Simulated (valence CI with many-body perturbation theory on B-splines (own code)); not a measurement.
Values are calculated unless marked as measured or tabulated.
# Hyperfine factors and g values of At LXXI

Level of theory: configuration interaction combined with many-body perturbation theory (CI+MBPT): five valence electrons over a frozen Dirac-Fock core [Ne], radial functions for each j: 11 s, 11 p, 10 d, 8 f, 5 g, 2 h, with the one-electron correlation potential Σ1 (screened to all orders), the two-electron term Σ2, the three-electron term Σ3, Breit, model QED; selected single and double excitations, second order for the rest, scaled by the run's own slope (own B-spline code, finite nucleus).

No measured spectrum was set against this ion. As an estimate, large intervals hold to a few tenths of a per cent, small ones and those within an open d or f shell to about a per cent. Among the levels kept, up to 3200 cm⁻¹ of a level comes from second order outside the variational space, and about a tenth of that is noise between levels of different J, which matters for small intervals.

A/g_I is the dipole constant over the nuclear g factor μ/I (μ in nuclear magnetons, uniformly magnetised nucleus), B/Q the quadrupole constant per barn. Both hold the static response of the core; the bare values leave it out. Large factors of s and p1/2 electrons are usually good to 5 to 10 %; those of open d and f shells near neutrality can be off by tens of per cent, and small factors of p3/2, d and f electrons come from cancelling terms and can be off by a factor of two or in sign, in half-filled shells by more. B is blank for J = 1/2, where it vanishes, and for nearly pure S terms. Energies count from the lowest level.

Levels are named by their leading jj configuration (3d3/2^4 stands for four electrons in 3d with j = 3/2), which in mixed levels can hold well under half, so a name can repeat and another be missing. Letters in brackets count levels of one name in rising energy.

```
                             Level  E (× 10³ cm⁻¹)      g  A/g_I (MHz)  A/g_I bare  B/Q (MHz/b)  B/Q bare
        (3s^2 3p1/2^2 3p3/2) J=3/2            0.00  1.328       343000      341000       700000    692000
        (3s^2 3p1/2^2 3d3/2) J=3/2          2216.1  0.775       185000      191000       123000    126000
        (3s^2 3p1/2^2 3d5/2) J=5/2          3596.3  1.187        73200       77500       113000    117000
        (3s^2 3p1/2 3p3/2^2) J=3/2          5488.2  1.450      -363000     -352000        34300     33900
        (3s^2 3p1/2 3p3/2^2) J=5/2          5597.2  1.181      1060000     1040000        -1000      -982
        (3s^2 3p1/2 3p3/2^2) J=1/2          5747.0  0.640      3900000     3840000                       
        (3s 3p1/2^2 3p3/2^2) J=5/2          7258.4  1.445      2410000     2380000        99200     97900
        (3s 3p1/2^2 3p3/2^2) J=3/2          7518.9  1.133     -1290000    -1260000       -52600    -51700
        (3s 3p1/2^2 3p3/2^2) J=1/2          7559.1  1.959      9840000     9660000                       
(3s^2 3p1/2 3p3/2 3d3/2) J=5/2 [a]          7673.1  0.955       789000      782000       -58600    -55800
(3s^2 3p1/2 3p3/2 3d3/2) J=1/2 [a]          7709.1  0.249      1420000     1410000                       
(3s^2 3p1/2 3p3/2 3d3/2) J=3/2 [a]          7717.9  0.903       796000      789000      -403000   -399000
    (3s^2 3p1/2 3p3/2 3d3/2) J=7/2          7788.9  1.006       783000      776000       800000    796000
(3s^2 3p1/2 3p3/2 3d3/2) J=5/2 [b]          8084.8  1.139        38600       44400       739000    733000
(3s^2 3p1/2 3p3/2 3d3/2) J=1/2 [b]          8200.3  1.656      2900000     2850000                       
(3s^2 3p1/2 3p3/2 3d3/2) J=3/2 [b]          8221.4  1.202      -352000     -338000        32900     30900
(3s^2 3p1/2 3p3/2 3d5/2) J=7/2 [a]          8921.6  1.297      -238000     -228000       768000    764000
    (3s^2 3p1/2 3p3/2 3d5/2) J=9/2          9042.5  1.172       588000      583000       802000    798000
(3s^2 3p1/2 3p3/2 3d5/2) J=3/2 [a]          9052.3  1.315      -659000     -641000      -268000   -263000
(3s^2 3p1/2 3p3/2 3d5/2) J=5/2 [a]          9084.8  1.103       771000      763000      -505000   -498000
(3s^2 3p1/2 3p3/2 3d5/2) J=5/2 [b]          9254.3  1.283      -236000     -227000         -961       810
(3s^2 3p1/2 3p3/2 3d5/2) J=7/2 [b]          9281.0  1.126       686000      679000       -41000    -37700
(3s^2 3p1/2 3p3/2 3d5/2) J=3/2 [b]          9365.3  0.932      1200000     1180000        66900     67200
    (3s^2 3p1/2 3p3/2 3d5/2) J=1/2          9397.9  1.219     -1250000    -1220000                       
(3s 3p1/2^2 3p3/2 3d3/2) J=5/2 [a]          9439.8  1.239      1940000     1910000       219000    216000
(3s 3p1/2^2 3p3/2 3d3/2) J=3/2 [a]          9458.4  1.223       863000      854000        21000     18400
(3s 3p1/2^2 3p3/2 3d3/2) J=1/2 [a]          9484.4  2.294      5820000     5710000                       
    (3s 3p1/2^2 3p3/2 3d3/2) J=7/2          9547.7  1.216      1820000     1790000       785000    780000
(3s 3p1/2^2 3p3/2 3d3/2) J=3/2 [b]          9713.5  1.006      1090000     1070000      -349000   -345000
(3s 3p1/2^2 3p3/2 3d3/2) J=5/2 [b]          9793.4  0.848      -314000     -300000       349000    348000
(3s 3p1/2^2 3p3/2 3d3/2) J=1/2 [b]          9851.3  0.547      2020000     1990000                       
        (3s^2 3p1/2 3d3/2^2) J=5/2           10051  0.812       429000      429000       196000    195000
        (3s^2 3p1/2 3d3/2^2) J=1/2           10457  0.632      3870000     3810000                       
        (3s^2 3p1/2 3d3/2^2) J=3/2           10497  0.798      -578000     -559000       -53700    -52700
    (3s 3p1/2^2 3p3/2 3d5/2) J=9/2           10685  1.329      1410000     1390000       799000    794000
(3s 3p1/2^2 3p3/2 3d5/2) J=5/2 [a]           10854  1.359      2120000     2090000      -382000   -378000
(3s 3p1/2^2 3p3/2 3d5/2) J=7/2 [a]           10919  1.264       932000      921000       353000    352000
(3s 3p1/2^2 3p3/2 3d5/2) J=3/2 [a]           10956  1.114     -1260000    -1230000      -385000   -381000
(3s 3p1/2^2 3p3/2 3d5/2) J=7/2 [b]           11072  1.173      -227000     -216000       364000    364000
    (3s 3p1/2^2 3p3/2 3d5/2) J=1/2           11175  0.716     -3780000    -3700000
```

Time and hardware: the calculation behind this took 2.6 min on one thread of Arm Neoverse V1. The host was shared, so the time is rough.
